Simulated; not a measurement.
Start from `O=CNCF` and change one atom or group to get `O=C[NH][SbH2]`.

PBE0-D4/def2-TZVP geometries, multiplicity 1. Each molecule was computed in one conformer, which needn't be the lowest.

Elements past krypton have def2 core potentials.

```
                                        property  `O=CNCF`
           HOMO–LUMO gap (B3LYP/def2-TZVPP) / eV      7.41
size of the dipole moment (B3LYP/def2-TZVPP) / D      3.80
              HOMO energy (PBE0/def2-TZVPP) / eV     -7.96
               HOMO energy (PBE/def2-TZVPP) / eV     -6.30
           LUMO energy (ωB97M-V/def2-TZVPP) / eV      2.17
         HOMO–LUMO gap (ωB97M-V/def2-TZVPP) / eV     12.57
```

(1) What does the change do to each property? (Best estimate.)

## Answers

(1) The program gave:
| property | `O=C[NH][SbH2]` | shift |
| --- | --- | --- |
| HOMO–LUMO gap (B3LYP/def2-TZVPP) / eV | 5.91 | -1.50 |
| size of the dipole moment (B3LYP/def2-TZVPP) / D | 3.01 | -0.79 |
| HOMO energy (PBE0/def2-TZVPP) / eV | -7.25 | 0.71 |
| HOMO energy (PBE/def2-TZVPP) / eV | -6.02 | 0.28 |
| LUMO energy (ωB97M-V/def2-TZVPP) / eV | 0.79 | -1.38 |
| HOMO–LUMO gap (ωB97M-V/def2-TZVPP) / eV | 10.18 | -2.39 |

With PBE0 the HOMO rises by 0.71 eV and the LUMO falls by 0.92 eV, so the gap narrows by about 1.63 eV. PBE moves the HOMO by 0.28 eV and ωB97M-V by 1.01 eV. The zero-point energy changes by -48.8 kJ/mol with -3 modes. Dipoles are sizes alone; their direction can turn.

B3LYP here is the variant with VWN-RPA as its local correlation; programs differ in this.

Spin–orbit coupling is left out; it splits and shifts lone-pair levels of the heavy atoms by tenths of an eV.

Positive LUMOs are unbound, so they and the gaps depend on the basis.

Wall-clock times of runs on species here (8 to 9 atoms): PBE0-D4/def2-TZVPP single point (2 runs), 2.7 to 2.8 s each; B97M-V/def2-TZVPP single point (2 runs), 8 to 9.5 s each; wB97M-V/def2-TZVPP single point (2 runs), 9 to 12 s each; PBE0-D4/def2-TZVP relaxation (2 runs), 33 to 81 s each; PBE0-D4/def2-TZVP vibrational analysis (2 runs), 1.9 to 2 min each. They ran on 2 threads of AMD EPYC 7B13 or Arm Neoverse V2. The hosts were shared, so the times are rough. The program was a development build.
